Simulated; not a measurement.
Consider the ligand exchange at the Si–F bond: `F[SiH]1CO1` + `SS` → `SS[SiH]1CO1` + H–F.

Gas-phase electronic energies from the program, PBE0-D4/def2-TZVP geometries. CCSD(T)/CBS is the MP2 limit (def2-TZVPP, def2-QZVPP) plus CCSD(T) − MP2 in def2-TZVPP, frozen cores. This one scheme is used for every species. Functionals use def2-TZVPP. One conformer a species, not always the lowest.

(1) Is it downhill or uphill in electronic energy at CCSD(T)/CBS, and by how much? (Estimate.)

(2) What do these levels give: PBE0-D4, r2SCANh, r2SCAN0, CAM-B3LYP, RPA@PBE/def2-TZVPP, CCSD(T)/def2-SVP? (Best estimate.)

Largest T1 diagnostic among the species: 0.014.

Answers

(1) The program gave: Uphill: ΔE = +17.0 kcal/mol.

(2) The calculation gave: PBE0-D4 15.3, r2SCANh 18.6, r2SCAN0 18.6, CAM-B3LYP 22.5, RPA@PBE/def2-TZVPP 18.7, CCSD(T)/def2-SVP 17.2 kcal/mol.

From BLYP to BHLYP (50 % exact exchange), in def2-TZVPP and without D4, ΔE moves by +1.1 kcal/mol. Leaving LDA and LC-ωPBE aside and taking each functional with its dispersion term where it has one, the values, not all of them listed here, spread over 7.1 kcal/mol, from revPBE-D4 to CAM-B3LYP-D4. LDA lies −1.2 kcal/mol from PBE without D4.

Wall times of runs on species here (2 to 9 atoms): CCSD(T)/def2-SVP single point (4 runs), 0.15 to 4.3 s each; PBE0-D4/def2-TZVP vibrational analysis (4 runs), 1.2 s to 2.8 min each. They ran on 2 to 4 threads of Arm Neoverse V2 (where recorded). Some hosts were shared, so the times are rough. The program was a development build.
